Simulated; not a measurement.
Molecule: CN, net charge 0, doublet state. 
Coordinates optimised at B3LYP-D3(BJ)/def2-TZVP:
```xyz
2

C      0.0000     0.0000    -0.6258
N      0.0000     0.0000     0.5364
```
Charge 0, spin multiplicity 2.

Basis-set convergence of Hartree-Fock and MP2 correlation energies (hartree) with the program. Frozen core in correlated methods unless marked; unrestricted references for open shells; no spin-orbit coupling. No relativistic terms. The UHF reference of CN is heavily spin-contaminated (⟨S²⟩ = 1.14 in def2-SVP and 1.12 in the two larger sets, well above the value for a pure doublet); the MP2 energies and their extrapolated limit are those of this reference, without spin projection.

| basis | functions | E(HF) | E(corr, MP2) |
|---|---|---|---|
| def2-SVP | 28 | -92.12906 | -0.22201 |
| def2-TZVPP | 62 | -92.23899 | -0.27499 |
| def2-QZVPP | 114 | -92.24261 | -0.29467 |

Extrapolate the correlation energy of the two largest sets (X = 3 and 4) as X^-3.

E(corr) = (64·(-0.29467) - 27·(-0.27499))/37 = -0.3090 Eh, an estimate of the basis-set limit. The largest set recovers 95.4 % of it.
